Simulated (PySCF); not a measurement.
Polarisability and C₆ of Cf⁸⁹⁺ (californium, charge +89)

[He] 2s2 2p5, 2P determinant. All numbers are calculated (PySCF 2.14, no relativity, point nucleus, in an even-tempered Gaussian basis (17 s from 80 bohr⁻², ratio 2.2; 10 p from 100 bohr⁻², ratio 2.2; 5 d from 400 bohr⁻², ratio 2.4; 5 f from 590 bohr⁻², ratio 2.4; 4 g from 890 bohr⁻², ratio 2.4)). Coupled (time-dependent) response in atomic units; α is the mean over directions.

```csv
method,mean α (bohr³),"α xx, yy, zz",C₆ (like pair),S(−4)
UHF,4.543e-05,"0.0001146, 1.087e-05, 1.087e-05",1.098e-07,9.630e-08
PBE0,4.602e-05,"0.0001163, 1.090e-05, 1.090e-05",1.088e-07,1.102e-07
```

S(−4) is the Cauchy moment in α(ω) = α(0) + S(−4) ω² + …

Spin-orbit coupling is absent.

α(iu) at PBE0:

| u (hartree) | α(iu) (bohr³) |
| --- | --- |
| 0 | 4.602e-05 |
| 7.00 | 4.134e-05 |
| 14.0 | 3.262e-05 |
| 28.0 | 2.094e-05 |
| 42.0 | 1.610e-05 |
| 56.0 | 1.393e-05 |
| 70.0 | 1.279e-05 |
| 105 | 1.152e-05 |
| 140 | 1.096e-05 |
| 210 | 1.028e-05 |
| 350 | 9.134e-06 |

For an ion, C₆ is the dispersion term alone; charge-induced terms of lower order in 1/R come first.

The components differ because the open shell of this determinant is not spherical; for a pure term their mean is the scalar polarisability.

A non-relativistic calculation at this Z misses sizeable relativistic shifts. Spin-orbit coupling, absent here, splits the open shell strongly.
